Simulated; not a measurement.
The numbers below are computed, except where a source is named.
The manganese ion Mn3+, configuration [Ar] 3d3 4p1 (not the ground configuration). Code: a radial shooting solver on a logarithmic mesh with Libxc functionals. Model: non-relativistic Kohn-Sham, B86b exchange with PBE correlation, spin-polarised, spherical densities, point nucleus; open shells are filled with parallel spins first.

X-ray form factor f0, the Fourier transform of the density (f0(0) = 22):

sin(theta)/lambda (1/angstrom)  f0 (electrons)
0.05                                    21.671
0.1                                     20.783
0.15                                    19.559
0.2                                     18.200
0.25                                    16.820
0.3                                     15.469
0.4                                     12.965
0.5                                     10.874
0.6                                      9.285
0.8                                      7.360
1                                        6.328
1.25                                     5.370
1.5                                      4.463
2                                        2.939

Timing: the run behind this took 0.17 s of wall time on one thread of Arm Neoverse N1. The host was shared with other jobs.
